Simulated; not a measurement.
Reaction (ligand exchange at the Si–N bond): `CN(C)[SiH](C)C` + `BN[SiH2]C` → `BN([SiH2]C)[SiH](C)C` + `CNC`

Isolated molecules relaxed with PBE0-D4/def2-TZVP; ΔE leaves out vibrations. CCSD(T)/CBS is the MP2 limit (def2-TZVPP, def2-QZVPP) plus CCSD(T) − MP2 in def2-TZVPP, frozen cores. This one scheme is used for every species. Functionals use def2-TZVPP. B3LYP here is the variant with VWN-RPA as its local correlation; programs differ in this. One conformer a species, not always the lowest.

```csv
level,ΔE (kcal/mol),difference from CCSD(T)/CBS
BLYP-D4,-0.4,0.8
r2SCAN-D4,-0.6,0.6
PBE0-D4,-0.8,0.4
B3LYP-D4,-0.5,0.7
r2SCANh-D4,-0.7,0.5
BHLYP-D4,-1.1,0.1
CAM-B3LYP-D4,-0.1,1.1
ωB97M-V,-0.7,0.5
PBE-QIDH,-0.6,0.6
BLYP,1.5,2.7
r2SCAN,-0.2,1.0
PBE0,0.1,1.3
B3LYP,1.0,2.2
BHLYP,0.5,1.7
HF/CBS(def2),-0.1,1.1
MP2/CBS(def2),-1.1,0.1
CCSD(T)/CBS,-1.2,0
```

Largest T1 diagnostic among the species: 0.012.

In def2-TZVPP, CCSD(T) changes the Hartree–Fock value by −0.9 kcal/mol (the triples alone add −0.2 kcal/mol) and MP2 changes it by −0.8 kcal/mol. The D4 term adds −1.6 kcal/mol with B3LYP and −0.9 kcal/mol with PBE0; it sums over pairs of atoms, weighted by their polarisabilities, and B3LYP, whose exchange is more repulsive, gets the larger term. From BLYP to BHLYP (50 % exact exchange), in def2-TZVPP and without D4, ΔE moves by −0.9 kcal/mol.

CCSD(T)/CBS has its own doubt, a few kJ/mol and more with outer-core shells, so smaller differences from it don't rank the levels.

Wall times of runs on species here (10 to 21 atoms): BLYP-D4/def2-TZVPP single point (4 runs), 1.4 to 11 s each on 2 to 4 threads, plus one NVIDIA H100 GPU for 2 of the runs; PBE0-D4/def2-TZVP vibrational analysis (2 runs), 67 s to 3.8 min each on 2 threads. The processor was AMD EPYC 7R13 (where recorded). Some hosts and some GPUs were shared, and the program was a development build.
